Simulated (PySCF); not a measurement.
C₁₀H₈ (charge +1 and doublet state).
Structure used (PBE0-D3(BJ)/def2-SVP), in Å, numbered top down from 1:
```
atom  x, y, z in Å
C1    -0.8591    3.2471   -0.2367
C2    -0.8151    2.0314   -0.1489
C3    -0.8173    0.6289   -0.0457
C4    -2.0403   -0.0597    0.0061
C5    -2.0519   -1.4399    0.1083
C6    -0.8402   -2.1782    0.1624
C7     0.3700   -1.5327    0.1131
C8     0.4350   -0.1175    0.0080
C9     1.6665    0.5980   -0.0473
C10    2.9166    0.0385   -0.0139
H11   -0.9018    4.3225   -0.3151
H12   -2.9721    0.5056   -0.0348
H13   -3.0060   -1.9712    0.1482
H14   -0.8775   -3.2666    0.2435
H15    1.2910   -2.1150    0.1558
H16    1.5944    1.6871   -0.1239
H17    3.8051    0.6731   -0.0622
H18    3.0851   -1.0387    0.0599
```

The hyperfine couplings belong to this conformer and change with its torsions.

As a line formula: `[CH+]=[C]C1=CC=CC=C1C=C` [radical] (charge +1).

Method used: UKS B3LYP, IGLO-III on C, pcH-1 on H, non-relativistic, mean-field spin-orbit, GIAO (PySCF). Isolated species at its PBE0-D3(BJ)/def2-SVP geometry (one conformer only). No stability test was run, so a lower SCF solution isn't excluded. ⟨S²⟩ is 0.776 where a pure state has 0.75.

(1) Break the g tensor into its mass correction, gauge correction and orbital-Zeeman/spin–orbit terms.

(2) At 93.724 GHz, how far is the centre of the isotropic spectrum from where a free electron (g = 2.002319) resonates?

(3) How much does each term add to the isotropic shift?

(4) What are the electron Larmor frequencies g μB B/h along the three axes at 330 mT?

(5) In a frozen sample, at which fields do the three g values resonate at 9.5, 34, 94 and 263 GHz (hyperfine left aside), and which band first spreads them over more than twice a line width of 0.3 mT?

Answers

(1) 
| Δg (ppm) | 1 | 2 | 3 |
| --- | --- | --- | --- |
| relativistic mass correction | -139 | -139 | -139 |
| gauge correction | 7 | 42 | 40 |
| orbital Zeeman/spin–orbit | 3 | 299 | 1187 |
| total | -129 | 202 | 1088 |

So g = 2.00219, 2.00252, 2.00341 and g_iso = 2.00271; the tensor is rhombic: the two nearest values differ by 27 % of g3 − g1. Axes: g1 is normal to the molecular plane and g2 points within 1° of the C8–C9 bond.

(2) B = hν/(g μB) with μB/h = 13.99624 MHz/mT gives 3344.31 mT for the free electron and 3343.66 mT at g_iso, 0.65 mT lower.

(3) The orbital-Zeeman/spin–orbit term 496, the mass correction -139 and the gauge correction 30 ppm, for a total of 387 ppm. The orbital-Zeeman/spin–orbit term is the largest in size. The mass correction is the same along every axis, so the anisotropy comes from the other two: their spans along these axes are 35 (gauge) and 1184 ppm (orbital Zeeman/spin–orbit).

(4) 9.2476, 9.2492, 9.2533 GHz for g1, g2 and g3, a range of 5.6 MHz.

(5) 
```csv
band,GHz,B(g3) mT,B(g2) mT,B(g1) mT,spread mT
X,9.5,338.80,338.95,339.01,0.21
Q,34.0,1212.55,1213.08,1213.28,0.74
W,94.0,3352.33,3353.82,3354.37,2.04
J,263.0,9379.40,9383.55,9385.10,5.70
```

The spread grows in proportion to the frequency. Q band is the first where it exceeds 0.6 mT.

The largest Mulliken spin populations are on C10 (+0.42), C1 (+0.22), C8 (+0.22) and C5 (+0.19). Five atoms exceed +0.15. The positive populations add up to 1.27 and the negative ones to -0.27, together 2S = 1.

The HOMO–LUMO gaps are 4.48 eV among the α and 1.82 eV among the β orbitals.

On an Arm Neoverse V1 with one thread, shared host, this took 3.4 min wall.

The SMILES draws the unpaired electron on C2; the largest computed Mulliken spin population is on C10 (0.42 against -0.04).
